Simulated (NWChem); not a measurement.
System: C2H6O2Si; SMILES O([SiH3])CC=O

Here is an NWChem input.

```
start job
memory heap 200 mb stack 900 mb global 1100 mb
geometry units angstroms noautoz
  O     -0.759352     2.415815     0.000000
  C      0.379373     2.019883     0.000000
  C      0.799881     0.561341     0.000000
  O     -0.312465    -0.289741     0.000000
  Si    -0.190305    -1.950652     0.000000
  H      1.247012     2.720671     0.000000
  H      1.445887     0.407834     0.883771
  H      1.445887     0.407834    -0.883771
  H     -1.576189    -2.467914     0.000000
  H      0.540527    -2.433160     1.206695
  H      0.540527    -2.433160    -1.206695
end
basis spherical
  * library def2-tzvp
end
dft
  xc xpbe96 cpbe96
  iterations 150
  semidirect filesize 400000000
  mulliken
end
task dft energy
```

NWChem printed, in part:

```
             Northwest Computational Chemistry Package (NWChem) 7.3.0
             --------------------------------------------------------

 CS  symmetry detected

                             Geometry "geometry" -> ""
                             -------------------------

 Output coordinates in angstroms (scale by  1.889725989 to convert to a.u.)

  No.       Tag          Charge          X              Y              Z
 ---- ---------------- ---------- -------------- -------------- --------------
    1 O                    8.0000    -0.77995480     2.37679513     0.00000000
    2 C                    6.0000     0.36389519     1.99592246     0.00000000
    3 C                    6.0000     0.80361127     0.54305581     0.00000000
    4 O                    8.0000    -0.29740833    -0.32262892     0.00000000
    5 Si                  14.0000    -0.15334412    -1.98178350     0.00000000
    6 H                    1.0000     1.22221213     2.70809749     0.00000000
    7 H                    1.0000     1.45158648     0.39808588     0.88377100
    8 H                    1.0000     1.45158648     0.39808588    -0.88377100
    9 H                    1.0000    -1.53228248    -2.51728647     0.00000000
   10 H                    1.0000     0.58379069    -2.45460656     1.20669500
   11 H                    1.0000     0.58379069    -2.45460656    -1.20669500

 Effective nuclear repulsion energy (a.u.)     221.0373206882

      Symmetry information
      --------------------

 Group name             Cs
 Group number              2
 Group order               2
 No. of unique centers     9

  pbe96 is a nonlocal functional; adding pw91lda local functional.

                                 NWChem DFT Module
                                 -----------------

 Summary of "ao basis" -> "ao basis" (spherical)
 ------------------------------------------------------------------------------
       Tag                 Description            Shells   Functions and Types
 ---------------- ------------------------------  ------  ---------------------
 O                         def2-tzvp                11       31   5s3p2d1f
 C                         def2-tzvp                11       31   5s3p2d1f
 Si                        def2-tzvp                13       37   5s5p2d1f
 H                         def2-tzvp                 4        6   3s1p

      Symmetry analysis of basis
      --------------------------

        a'        131
        a"         66

            General Information
            -------------------
          SCF calculation type: DFT
          Wavefunction type:  closed shell.
          No. of atoms     :    11
          No. of electrons :    48
           Alpha electrons :    24
            Beta electrons :    24
          Charge           :     0
          Spin multiplicity:     1
          Use of symmetry is: on ; symmetry adaption is: on
          Maximum number of iterations: 150
          AO basis - number of functions:   197
                     number of shells:    81
          Convergence on energy requested:  1.00D-06
          Convergence on density requested:  1.00D-05
          Convergence on gradient requested:  5.00D-04

              XC Information
              --------------
          PerdewBurkeErnzerhof Exchange Functional  1.000
            Perdew 1991 LDA Correlation Functional  1.000 local
           PerdewBurkeErnz. Correlation Functional  1.000 non-local

             Grid Information
             ----------------
          Grid used for XC integration:  medium
          Radial quadrature: Mura-Knowles
          Angular quadrature: Lebedev.
          Tag              B.-S. Rad. Rad. Pts. Rad. Cut. Ang. Pts.
          ---              ---------- --------- --------- ---------
          O                   0.60       49          13.0       434
          C                   0.70       49          13.0       434
          Si                  1.10       88          12.0       590
          H                   0.35       45          14.0       434
          Grid pruning is: on
          Number of quadrature shells:   464
          Spatial weights used:  Erf1

      Superposition of Atomic Density Guess
      -------------------------------------

 Sum of atomic energies:        -516.74553660

      Non-variational initial energy
      ------------------------------

 Total energy =    -518.930649
 1-e energy   =   -1149.908276
 2-e energy   =     409.940306
 HOMO         =      -0.322618
 LUMO         =      -0.022899

      Symmetry analysis of molecular orbitals - initial
      -------------------------------------------------

  Numbering of irreducible representations:

     1 a'          2 a"

  Orbital symmetries:

     1 a'          2 a'          3 a'          4 a'          5 a'
     6 a'          7 a'          8 a'          9 a"         10 a'
    11 a'         12 a'         13 a'         14 a'         15 a'
    16 a"         17 a'         18 a'         19 a"         20 a'
    21 a"         22 a'         23 a"         24 a'         25 a"
    26 a'         27 a'         28 a'         29 a"         30 a'
    31 a'         32 a'         33 a"         34 a'

------------------------------------------------------------
EAF file 0: "./job.aoints.0" size=376438784 bytes
------------------------------------------------------------
               write      read    awrite     aread      wait
               -----      ----    ------     -----      ----
     calls:      718         0         0         0         0
   data(b): 3.76e+08  0.00e+00  0.00e+00  0.00e+00
   time(s): 0.00e+00  0.00e+00  0.00e+00  0.00e+00  0.00e+00
rate(mb/s): 0.00e+00  0.00e+00
------------------------------------------------------------

     ---------------------------------------------
      Total Density - Mulliken Population Analysis
     ---------------------------------------------

    Atom       Charge   Shell Charges
 -----------   ------   -------------------------------------------------------
    1 O    8     8.74   0.79  1.18  0.61  0.96  0.29  2.01  2.10  0.78  0.00  0.02  0.00
    2 C    6     5.40   0.86  1.12  0.55  0.60  0.12  0.95  0.89  0.18  0.04  0.08  0.01
    3 C    6     5.98   0.86  1.12  0.53  0.65  0.09  1.10  1.23  0.29  0.02  0.09  0.01
    4 O    8     8.65   0.79  1.18  0.58  0.96  0.22  2.00  2.19  0.70  0.00  0.02  0.00
    5 Si  14    13.45   2.00  0.59  1.39  0.85  0.44  4.11  1.73  0.50  1.16  0.39  0.13  0.12  0.03
    6 H    1     0.91   0.24  0.47  0.19  0.02
    7 H    1     0.84   0.24  0.44  0.15  0.02
    8 H    1     0.84   0.24  0.44  0.15  0.02
    9 H    1     1.05   0.23  0.55  0.27  0.01
   10 H    1     1.06   0.23  0.55  0.28  0.01
   11 H    1     1.06   0.23  0.55  0.28  0.01

   convergence    iter        energy       DeltaE   RMS-Dens  Diis-err
 ---------------- ----- ----------------- --------- --------- ---------
 d= 0,ls=0.0,diis     1   -519.2714428721 -7.40D+02  2.45D-02  1.98D+00
 d= 0,ls=0.0,diis     2   -518.1939490035  1.08D+00  2.25D-02  1.21D+01
 d= 0,ls=0.0,diis     3   -519.4283413819 -1.23D+00  2.86D-03  2.46D-01
 d= 0,ls=0.0,diis     4   -519.4346154910 -6.27D-03  1.47D-03  1.80D-01
 d= 0,ls=0.0,diis     5   -519.4490988733 -1.45D-02  3.56D-04  1.36D-02
  Resetting Diis
 d= 0,ls=0.0,diis     6   -519.4503295226 -1.23D-03  1.57D-04  6.79D-04
 d= 0,ls=0.0,diis     7   -519.4504090575 -7.95D-05  9.53D-05  6.45D-05
 d= 0,ls=0.0,diis     8   -519.4503921080  1.69D-05  6.54D-05  2.32D-04
 d= 0,ls=0.0,diis     9   -519.4504153252 -2.32D-05  1.13D-05  1.93D-05
 d= 0,ls=0.0,diis    10   -519.4504170319 -1.71D-06  3.21D-06  9.21D-07
 d= 0,ls=0.0,diis    11   -519.4504171269 -9.50D-08  7.52D-07  7.77D-08

         Total DFT energy =     -519.450417126854
      One electron energy =    -1153.802838407909
           Coulomb energy =      464.074786261534
    Exchange-Corr. energy =      -50.759685668716
 Nuclear repulsion energy =      221.037320688236

 Numeric. integr. density =       47.999993007015

                  Occupations of the irreducible representations
                  ----------------------------------------------

                     irrep           alpha         beta
                     --------     --------     --------
                     a'               19.0         19.0
                     a"                5.0          5.0

                       DFT Final Molecular Orbital Analysis
                       ------------------------------------

 Vector   22  Occ=2.000000D+00  E=-2.890617D-01  Symmetry=a'
              MO Center= -2.3D-01, -9.5D-01,  1.8D-14, r^2= 3.3D+00
   Bfn.  Coefficient  Atom+Function         Bfn.  Coefficient  Atom+Function
  ----- ------------  ---------------      ----- ------------  ---------------
    99      0.289374   4 O  px              102      0.235970   4 O  px
   100     -0.169503   4 O  py              139     -0.154947   5 Si px
   105      0.151529   4 O  px              181      0.149798   9 H  s
   103     -0.143871   4 O  py               98     -0.118106   4 O  s
   182      0.110072   9 H  s               187     -0.109742  10 H  s

 Vector   23  Occ=2.000000D+00  E=-2.599078D-01  Symmetry=a"
              MO Center=  1.3D-01, -6.6D-01, -5.1D-15, r^2= 2.6D+00
   Bfn.  Coefficient  Atom+Function         Bfn.  Coefficient  Atom+Function
  ----- ------------  ---------------      ----- ------------  ---------------
   101      0.388012   4 O  pz              104      0.325705   4 O  pz
   107      0.224319   4 O  pz              170     -0.140198   7 H  s
   176      0.140198   8 H  s               188     -0.131806  10 H  s
   194      0.131806  11 H  s               169     -0.118069   7 H  s
   175      0.118069   8 H  s               187     -0.118201  10 H  s

[...]
```

Level: PBE/def2-TZVP. The geometry was optimised at B3LYP/6-31G* (spherical d).
